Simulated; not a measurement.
Results of a calculation; reference values are marked as such.
Mean orbital radii <r> (bohr) of neutral astatine, [Hg] 6p5, at several levels of relativity; Dirac values are averaged over j with weights 2j + 1. Spin-unpolarised spherical Kohn-Sham, PBE, point nucleus unless stated (finite: rms radius 5.5391 fm), a radial shooting solver on a logarithmic mesh with Libxc functionals. A level marked "c x" has the speed of light scaled by that factor and shares open shells by 2j + 1; other Dirac levels either fill j = l - 1/2 first or share by 2j + 1.

| shell | non-rel. | scalar-rel. | Dirac, 2j+1 shares, finite nucleus | Dirac, c x 100 | change of magnitude, last against first (%) |
|---|---|---|---|---|---|
| 3s | 0.1874 | 0.1659 | 0.1653 | 0.1874 | 0.00 |
| 3p | 0.1781 | 0.1685 | 0.1672 | 0.1781 | 0.00 |
| 3d | 0.1549 | 0.1528 | 0.1528 | 0.1549 | 0.00 |
| 4s | 0.4065 | 0.3632 | 0.3632 | 0.4065 | 0.00 |
| 4p | 0.4080 | 0.3884 | 0.3866 | 0.4080 | 0.00 |
| 4d | 0.4093 | 0.4064 | 0.4066 | 0.4093 | 0.00 |
| 4f | 0.4095 | 0.4177 | 0.4183 | 0.4095 | 0.00 |
| 5s | 0.8805 | 0.7885 | 0.7897 | 0.8805 | 0.00 |
| 5p | 0.9340 | 0.8950 | 0.8920 | 0.9340 | 0.00 |
| 5d | 1.106 | 1.123 | 1.125 | 1.106 | 0.00 |
| 6s | 2.209 | 1.953 | 1.959 | 2.209 | 0.00 |
| 6p | 2.688 | 2.635 | 2.630 | 2.688 | 0.00 |

Cost: 4 timed runs behind this took 0.12 to 0.18 s of wall time each, on one thread of Arm Neoverse V2. The hosts were shared with other jobs.
